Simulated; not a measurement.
Trial structure: [HfCl3(OSiH3)]+ (intended: bonds 3 Cl–Hf, 1 Hf–O, 3 H–Si, 1 O–Si), every atom displaced at random, sigma 0.10 A.

```xyz
9

Hf     0.3281     0.6861     1.3377
Cl     2.3268     1.5031     2.0817
Cl    -1.0182    -0.3386     3.0874
Cl    -1.0905     2.2743     0.5507
O      0.7356    -0.5176    -0.1958
Si    -0.2473    -0.8537    -1.3876
H     -1.4753    -1.2637    -1.0943
H      0.7252    -1.8526    -2.1150
H     -0.2844     0.3628    -2.2648
```
Charge +1, spin multiplicity 2.

**Question.** Describe the outcome of relaxing it with B3LYP (VWN5)/def2-TZVP with def2 ECPs, unrestricted.

**Answer.** After 26 energy evaluations the energy has fallen by 92.6 kJ/mol and all the intended bonds are kept. The Hf–O–Si unit, bent at the start, opens to nearly linear, so the non-bonded Hf1···Si6 distance grows (3.18 → 3.65 Å; at the start it was short enough to fall within the distance criterion below). The end point (Cs): minimum.

Final geometry:
Bonds (Å): Hf1–Cl2 2.317, Hf1–Cl3 2.348, Hf1–Cl4 2.317, Hf1–O5 2.010, O5–Si6 1.644, Si6–H7 1.475, Si6–H8 1.475, Si6–H9 1.549; angles (°): Cl2–Hf1–Cl3 112.9, Cl2–Hf1–Cl4 112.7, Cl2–Hf1–O5 108.7, Cl3–Hf1–Cl4 113.0, Cl3–Hf1–O5 100.0, Cl4–Hf1–O5 108.6, Hf1–O5–Si6 179.2, O5–Si6–H7 111.7, O5–Si6–H8 111.7, O5–Si6–H9 97.1, H7–Si6–H8 119.0, H7–Si6–H9 107.4, H8–Si6–H9 107.5.

At the end point <S²> = 0.76. Spin–orbit coupling is left out, which matters for heavy atoms. The multiplicity was held at 2; other spin states were not compared, and one may lie lower. Bonds are judged by distance (1.2 times the sum of covalent radii, 1.32 for bridging hydrogen, 1.5 where pieces are held stiffly; atoms across a flat four-ring of two O, N, S or halogen bridges, and doubly bridged s-block atoms, are not joined).
